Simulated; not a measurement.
Values are calculated unless marked as measured or tabulated.
Ionisation ladder of hassium, from Hs to Hs8+. Each ion is in the ground configuration listed by NIST, and IE = E(next ion) - E(this ion). Code: a radial shooting solver on a logarithmic mesh with Libxc functionals. Model: Dirac Kohn-Sham, LDA (Slater exchange, Perdew-Wang correlation), spin-unpolarised, spherical densities, point nucleus; open shells are shared between the two j in proportion to 2j + 1.

[
 {"species": "Hs", "configuration": "[Rn] 5f14 6d6 7s2", "E (hartree)": "-42943.8551", "IE, Delta-SCF (eV)": "9.802", "-e(HOMO) (eV)": "4.671", "HOMO": "6d5/2", "<r> HOMO (bohr)": "2.18", "IE, NIST (eV)": "7.6", "kind": "semi-emp.", "error (eV)": "+2.202"},
 {"species": "Hs+", "configuration": "[Rn] 5f14 6d5 7s2", "E (hartree)": "-42943.4949", "IE, Delta-SCF (eV)": "20.102", "-e(HOMO) (eV)": "13.540", "HOMO": "6d5/2", "<r> HOMO (bohr)": "2.02", "IE, NIST (eV)": "18.2", "kind": "semi-emp.", "error (eV)": "+1.902"},
 {"species": "Hs2+", "configuration": "[Rn] 5f14 6d5 7s1", "E (hartree)": "-42942.7561", "IE, Delta-SCF (eV)": "28.748", "-e(HOMO) (eV)": "22.414", "HOMO": "6d5/2", "<r> HOMO (bohr)": "1.94", "IE, NIST (eV)": "29.3", "kind": "semi-emp.", "error (eV)": "-0.552"},
 {"species": "Hs3+", "configuration": "[Rn] 5f14 6d4 7s1", "E (hartree)": "-42941.6997", "IE, Delta-SCF (eV)": "38.451", "-e(HOMO) (eV)": "33.312", "HOMO": "6d5/2", "<r> HOMO (bohr)": "1.85", "IE, NIST (eV)": "37.7", "kind": "semi-emp.", "error (eV)": "+0.751"},
 {"species": "Hs4+", "configuration": "[Rn] 5f14 6d4", "E (hartree)": "-42940.2866", "IE, Delta-SCF (eV)": "50.686", "-e(HOMO) (eV)": "43.475", "HOMO": "6d5/2", "<r> HOMO (bohr)": "1.80", "IE, NIST (eV)": "51.2", "kind": "semi-emp.", "error (eV)": "-0.514"},
 {"species": "Hs5+", "configuration": "[Rn] 5f14 6d3", "E (hartree)": "-42938.4239", "IE, Delta-SCF (eV)": "63.411", "-e(HOMO) (eV)": "55.774", "HOMO": "6d5/2", "<r> HOMO (bohr)": "1.73", "IE, NIST (eV)": "64.0", "kind": "semi-emp.", "error (eV)": "-0.589"},
 {"species": "Hs6+", "configuration": "[Rn] 5f14 6d2", "E (hartree)": "-42936.0936", "IE, Delta-SCF (eV)": "76.727", "-e(HOMO) (eV)": "68.706", "HOMO": "6d5/2", "<r> HOMO (bohr)": "1.68", "IE, NIST (eV)": "78.1", "kind": "semi-emp.", "error (eV)": "-1.373"},
 {"species": "Hs7+", "configuration": "[Rn] 5f14 6d1", "E (hartree)": "-42933.2739", "IE, Delta-SCF (eV)": "90.556", "-e(HOMO) (eV)": "82.186", "HOMO": "6d5/2", "<r> HOMO (bohr)": "1.62", "IE, NIST (eV)": "91.7", "kind": "semi-emp.", "error (eV)": "-1.144"},
 {"species": "Hs8+", "configuration": "[Rn] 5f14", "E (hartree)": "-42929.9460", "IE, Delta-SCF (eV)": "159.11", "-e(HOMO) (eV)": "140.98", "HOMO": "6p3/2", "<r> HOMO (bohr)": "1.28", "IE, NIST (eV)": "160", "kind": "theory", "error (eV)": "-0.8"}
]

Reference values: NIST Atomic Spectra Database (exp. = measured, semi-emp. = semi-empirical, theory = theoretical value adopted there). The ionisation energy per charge of the ion left behind rises most, in proportion, at Hs8+ ([Rn] 5f14), from 11.320 to 17.679 eV. Against the entries that are not theoretical the mean signed error is +4.3 % and the largest +29.0 %. Spin polarisation and multiplet splitting are left out, so open shells lie too high by an amount that depends on their filling. Sharing an open shell by 2j + 1 raises it above the true ground level by a part of the spin-orbit splitting, which enters the differences from NIST.

Beside tabulated values, note that spin-unpolarised runs miss the spin-polarisation part of the exchange energy of open shells.

Time and hardware: 10 timed runs behind this took 0.16 to 2.4 s of wall time each (median 0.18 s), on one thread (processor not recorded).
